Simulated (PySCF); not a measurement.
## A run with a changed setting

The sound run of [Yb(NC)2]+ (singlet in the valence; each metal's 4f electrons, 13 of them, lie in its core potential, out of spins and levels) uses PySCF 2.14.0, RKS TPSS, Yb lcecp-1-SVP with ECP59, N def2-SVP, C def2-SVP; non-relativistic Hamiltonian with scalar-relativistic core potentials where named; density fitting; no spin-orbit coupling, grid (50, 194), threshold 1e-8 and 55 cycles at the relaxed geometry:
```xyz
5

Yb   -1.0846    0.0183    0.0000
N     0.0805   -0.0014    1.7121
C     0.7586   -0.0128    2.7119
N     0.0805   -0.0014   -1.7121
C     0.7586   -0.0128   -2.7119
```
This run, with dm0 from free metal ions and neutral atoms, differs:

```python
mol = gto.M(atom='''
Yb    -1.08456     0.01828    -0.00000
N      0.08051    -0.00136     1.71205
C      0.75857    -0.01279     2.71192
N      0.08051    -0.00136    -1.71205
C     -0.80352     0.01354    -0.41351''',
    basis={'Yb': 'lcecp-1-SVP', 'N': 'def2-SVP', 'C': 'def2-SVP'},
    ecp={'Yb': 'lcecp-1-SVP'},
    charge=1, spin=0)
mf = dft.RKS(mol, xc='TPSS')
mf.grids.atom_grid = (50, 194)  # f atoms: unpruned, at least (60, 302)
mf = mf.density_fit()  # fitting sets: Yb AutoAux, N def2-universal-JKFIT, C def2-universal-JKFIT
mf.conv_tol = 1e-08; mf.max_cycle = 78
mf.kernel(dm0)
```

**Question.** What was changed, and how did it end?

**Answer.** One atom was put far too close to the first. The SCF did not converge. The cycle limit differs too. These settings are unsound on purpose: the numbers aren't the compound's.
```
init E= -208.503427196372
cycle= 1 E= -199.933802003175  delta_E= 8.57  |g|= 4.14  |ddm|= 22.1
cycle= 2 E= -171.142760852564  delta_E= 28.8  |g|= 9.72  |ddm|= 27.5
cycle= 3 E= -200.221701925594  delta_E= -29.1  |g|= 4.13  |ddm|= 16.8
cycle= 4 E= -205.091047367446  delta_E= -4.87  |g|= 1.13  |ddm|= 6.91
cycle= 5 E= -201.846042583628  delta_E= 3.25  |g|=  3.2  |ddm|= 4.27
...
cycle= 75 E= -205.509802296836  delta_E= -0.0605  |g|= 0.103  |ddm|= 1.85
cycle= 76 E= -205.511239413801  delta_E= -0.00144  |g|= 0.108  |ddm|= 0.95
cycle= 77 E= -205.511563216321  delta_E= -0.000324  |g|= 0.104  |ddm|= 0.0318
cycle= 78 E= -205.51127183729  delta_E= 0.000291  |g|= 0.109  |ddm|= 0.0785
SCF not converged.
```

Run from Python with OMP_NUM_THREADS=2; the lines above give its settings.
It took 27 s on 2 threads of Intel(R) Xeon(R) Platinum 8259CL CPU @ 2.50GHz (Skylake/Cascade Lake), with other jobs on the host.

No frequency check is given that shows the relaxed geometry to be a minimum. An lcecp potential fixes the number of 4f electrons, so in runs with it no electron can move into or out of that shell.
